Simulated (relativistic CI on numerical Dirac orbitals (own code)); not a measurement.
# Electric-dipole lines of Fl107+

Method of calculation: Dirac-Coulomb-Breit CI, separate exchange-only KLI orbitals for each configuration, model QED, unscaled Slater integrals (own radial code, finite nucleus).

CI space (outside the closed core 1s2): 2s²2p³, 2s2p⁴, 2p⁵, 2s²2p²3s, 2s²2p²3p, 2s²2p²3d, 2p⁴3s, 2s2p³3s, 2p⁴3p, 2s²2p²4s, 2p⁴3d, 2s2p³3p, 2s²2p²4p, 2s²2p3s², 2s²2p²4d, 2s²2p²4f, 2s2p³3d, 2s²2p3s3p, 2s²2p3s3d, 2s²2p²5s, 2s²2p²5p, 2s²2p3p², 2s²2p²5d, 2s²2p²5f, 2s²2p²5g, 2s²2p3p3d, 2s²2p3d², 2s2p²3s², 2s2p³4s, 2s2p²3s3p, 2s2p³4p, 2s2p³4d, 2s2p³4f, 2s2p²3s3d, 2s2p²3p², 2s2p²3p3d. Levels of other configurations are missing.

```
λ vac (nm)                 Lower                   Upper   A (s⁻¹)        gf  Branching (%)
   0.03453     2s²2p³ ²P°3/2 [1]     2s²2p²3d ²D3/2 [63]  1.07e+16  7.65e-01           82.6
   0.03453     2s²2p³ ²P°3/2 [1]     2s²2p²3d ²D5/2 [62]  1.37e+16  1.47e+00           95.2
   0.03864     2s²2p³ ²D°5/2 [3]    2s²2p²4d ²F7/2 [132]  4.71e+15  8.44e-01            n/a
   0.05108     2s²2p³ ⁴S°3/2 [2]     2s²2p²3d ⁴P5/2 [82]  1.21e+16  2.85e+00           85.8
   0.05109     2s²2p³ ²D°5/2 [3]     2s²2p²3d ²F7/2 [83]  1.43e+16  4.47e+00          100.0
   0.05112     2s²2p³ ⁴S°3/2 [2]     2s²2p²3d ²P3/2 [79]  5.76e+15  9.02e-01           90.2
   0.05114     2s²2p³ ²D°5/2 [3]     2s²2p²3d ²F5/2 [78]  4.92e+15  1.16e+00           74.2
   0.05125       2s2p⁴ ⁴P5/2 [5]     2s2p³3d ⁴D°7/2 [89]  1.19e+16  3.74e+00           98.9
   0.05125       2s2p⁴ ⁴P5/2 [5]     2s2p³3d ²D°5/2 [88]  6.71e+15  1.58e+00           81.7
   0.05129     2s²2p³ ²P°3/2 [1]     2s²2p²3d ²D5/2 [12]  8.88e+15  2.10e+00           99.9
   0.05129     2s²2p³ ²P°1/2 [4]     2s²2p²3d ²D3/2 [85]  8.85e+15  1.40e+00           90.6
   0.05133       2s2p⁴ ²P3/2 [7]     2s2p³3d ²D°5/2 [93]  1.24e+16  2.94e+00           87.4
   0.09368     2s²2p³ ²D°5/2 [3]        2s2p⁴ ²D3/2 [16]  1.92e+15  1.01e+00           68.2
   0.09415     2s²2p³ ²P°3/2 [1]         2s2p⁴ ²P3/2 [7]  2.38e+15  1.27e+00          100.0
   0.09447   2s²2p²3d ²D5/2 [12]     2s2p³3d ²F°7/2 [92]  1.63e+15  1.74e+00           37.7
   0.09461       2s2p⁴ ²P3/2 [7]         2p⁵ ²P°3/2 [18]  2.34e+15  1.25e+00           66.3
   0.09482     2s²2p³ ²D°5/2 [3]        2s2p⁴ ²D5/2 [15]  1.10e+15  8.88e-01           92.9
   0.14289  2s²2p²3p ²P°3/2 [10]     2s²2p²4d ²D5/2 [27]  9.26e+14  1.70e+00           24.4
   0.14465   2s²2p²3d ²G7/2 [60]   2s²2p²4f ²H°9/2 [140]  1.89e+15  5.93e+00            n/a
   0.14490   2s²2p²3d ²D3/2 [11]    2s²2p²4f ²F°5/2 [28]  1.87e+15  3.52e+00           91.8
   0.14491   2s2p³3d ²F°7/2 [70]     2s2p³4f ²G9/2 [180]  1.89e+15  5.96e+00            n/a
   0.15461   2s2p³3d ⁴F°9/2 [87]    2s2p³4f ⁴G11/2 [194]  1.88e+15  8.09e+00            n/a
   0.15464   2s²2p²3d ²G9/2 [77]  2s²2p²4f ²H°11/2 [150]  1.88e+15  8.07e+00            n/a
   0.15531   2s²2p²3d ²D5/2 [12]    2s²2p²4f ²F°7/2 [32]  1.86e+15  5.40e+00           94.9
   0.31165   2s²2p²4d ²D3/2 [22]    2s²2p²5f ²F°5/2 [47]  3.34e+14  2.92e+00           31.6
   0.32343    2s²2p²3s ⁴P1/2 [8]    2s²2p²3p ²P°3/2 [10]  1.90e+14  1.19e+00           90.0
   0.32508   2s²2p²3s ²D5/2 [24]    2s²2p²3p ²F°7/2 [49]  1.86e+14  2.36e+00           80.7
   0.33113   2s²2p²4d ²D5/2 [27]    2s²2p²5f ²F°7/2 [52]  3.50e+14  4.61e+00           34.3
   0.33274  2s²2p²4f ²F°5/2 [28]     2s²2p²5g ²G7/2 [53]  5.70e+14  7.57e+00           92.3
   0.34151  2s²2p²4f ²F°7/2 [32]     2s²2p²5g ²G9/2 [56]  5.77e+14  1.01e+01           96.8
```

Terms are leading LS components. Brackets give the number of a level in order of energy, since labels repeat. The list gives strong lines, with weight on those to low levels, without lines whose two gauges differ by over a factor of 2.5, among the lowest 222 of 1461 levels, so that lines to higher ones, which can be the strongest, are missing. Levels whose partners in the same complex of configurations lie outside the list can be far off, and so can their lines. Rates are taken at the computed energies, electric ones in the length gauge.

At this charge energies of transitions that change n are usually good to better than 1 %, and those within a shell (Δn = 0) to a few per cent.

LS names give the leading component of a level, which can be under half, so a name can repeat, a term be missing and a line seem to break the LS rules.

Time and hardware: the calculation behind this took 4.1 s of wall time on one thread (processor not recorded).
